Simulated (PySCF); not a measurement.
Choosing a molecule for a target property.

Each SMILES stands for a single optimised conformer of the isolated species, non-relativistic unless stated; the electronic structure was computed with PySCF and density fitting.

Dipoles, sizes and rotational constants follow the conformer. The torsions of the flexible species, by atom-mapped SMILES:
- `[CH2:1]=[CH:2][SiH2:3][OH:4]`: C1–C2–Si3–O4 9°, H–O4–Si3–C2 68°
- `[CH2:1]=[C:2]=[C:3]=[CH:4][C@@H:5]([F:6])[C:7]#[N:8]`: C3–C4–C5–F6 122°
- `[CH3:1][C:2]([CH3:3])([CH3:4])[CH:5]([F:6])[F:7]`: C1–C2–C5–F6 60°
- `[NH2:1][C:2](=[O:3])[GeH2:4][SH:5]`: N1–C2–Ge4–S5 -83°, H–N1–C2–O3 -3°, H–N1–C2–O3 -176°, H–S5–Ge4–C2 -55°
- `[CH3:1][CH:2]([CH3:3])[CH2:4][CH:5]([F:6])[F:7]`: C1–C2–C4–C5 174°, C2–C4–C5–F6 -58°

The conformers of `CCCC/C(=C\Br)[Se]CCOC` aren't listed.

(1) Wanted: static isotropic polarisability between 70 au and 90 au (CAM-B3LYP/def2-SVPD) and smallest rotational constant above 1 GHz (PBE0-D3(BJ)/def2-SVP), at PBE0-D3(BJ)/def2-SVP geometries. Which candidate meets both?
A. `C=C=C=C[C@@H](F)C#N`
B. `CC(C)(C)C(F)F`
C. `N[C](=O)[GeH2][SH]`
D. `C=C[SiH2]O`
E. `N#Cc1cc[n+]([O-])cc1`
F. `CC1=C(C#N)C(C#N)=CC=C1`
G. `N#Cc1cc2ccccn2c1`

(2) Wanted: vertical ionisation energy between 10 eV and 11 eV (ΔSCF CAM-B3LYP/def2-SVPD) and HOMO–LUMO gap above 8 eV (CAM-B3LYP/def2-SVPD), at PBE0-D3(BJ)/def2-SVP geometries. Which candidate meets both?
A. `C=C[SiH2]O`
B. `CC(C)(C)C(F)F`
C. `O=[C]([GeH2][SH])N`
D. `N#CC1=CC=[N+]([O-])C=C1`

(3) Wanted: HOMO energy between -9.2 eV and -8.7 eV (CAM-B3LYP/def2-SVPD) and dipole moment above 2.3 D (CAM-B3LYP/def2-SVPD), at PBE0-D3(BJ)/def2-SVP geometries. Which candidate meets both?
A. `N#C[C@@H](C=C=C=C)F`
B. `CC(C)(C)C(F)F`
C. `CC1=C(C#N)C(C#N)=CC=C1`
D. `N#Cc1cc[n+]([O-])cc1`
E. `CC(C)CC(F)F`
F. `N#Cc1cc2ccccn2c1`
G. `C#Cc1cn2ccccc2n1`

(4) Wanted: lowest singlet excitation below 4.5 eV (TDDFT CAM-B3LYP/def2-SVPD) and lowest triplet excitation (Tamm–Dancoff) below 6 eV (TDA CAM-B3LYP/def2-SVPD), at PBE0-D3(BJ)/def2-SVP geometries. Which candidate meets both?
A. `N#Cc1cc[n+]([O-])cc1`
B. `CCCC/C(=C\Br)[Se]CCOC`
C. `C=C[SiH2]O`
D. `CC(C)(C)C(F)F`

Results:

(1) C. Computed values:
```
               species  static isotropic polarisability  smallest rotational constant
            C=C[SiH2]O                          55.7 au                     3.167 GHz
         CC(C)(C)C(F)F                          63.5 au                     1.933 GHz
    N[C](=O)[GeH2][SH]                          77.9 au                     1.416 GHz
   C=C=C=C[C@@H](F)C#N                          88.9 au                     0.808 GHz
  N#Cc1cc[n+]([O-])cc1                          92.5 au                     0.869 GHz
CC1=C(C#N)C(C#N)=CC=C1                         113.1 au                     0.663 GHz
      N#Cc1cc2ccccn2c1                         120.3 au                     0.595 GHz
```

(2) A. Computed values:
| species | vertical ionisation energy | HOMO–LUMO gap |
| --- | --- | --- |
| N#CC1=CC=[N+]([O-])C=C1 | 8.90 eV | 6.75 eV |
| O=[C]([GeH2][SH])N | 9.20 eV | 8.57 eV |
| C=C[SiH2]O | 10.27 eV | 9.88 eV |
| CC(C)(C)C(F)F | 11.43 eV | 11.81 eV |

(3) A. Computed values:
| species | HOMO energy | dipole moment |
| --- | --- | --- |
| CC(C)CC(F)F | -10.69 eV | 2.43 D |
| CC(C)(C)C(F)F | -10.59 eV | 2.22 D |
| CC1=C(C#N)C(C#N)=CC=C1 | -9.38 eV | 7.43 D |
| N#C[C@@H](C=C=C=C)F | -9.03 eV | 4.59 D |
| N#Cc1cc[n+]([O-])cc1 | -8.32 eV | 0.69 D |
| C#Cc1cn2ccccc2n1 | -7.51 eV | 3.92 D |
| N#Cc1cc2ccccn2c1 | -7.35 eV | 6.26 D |

(4) A. Computed values:
```
              species  lowest singlet excitation  lowest triplet excitation (Tamm–Dancoff)
 N#Cc1cc[n+]([O-])cc1                    4.17 eV                                   2.31 eV
CCCC/C(=C\Br)[Se]CCOC                    4.73 eV                                   3.75 eV
           C=C[SiH2]O                    6.63 eV                                   4.21 eV
        CC(C)(C)C(F)F                    8.97 eV                                   8.71 eV
```

Wall times: PBE0-D3(BJ)/def2-SVP geometry optimisation (7 runs, 10 to 17 atoms), 21 s to 3.7 min each; TDDFT CAM-B3LYP/def2-SVPD (10 runs, 10 to 29 atoms), 36 s to 7.2 min each. They ran on one thread of Arm Neoverse V2 (where recorded). This isn't a like-for-like benchmark. Some hosts were shared with other jobs.
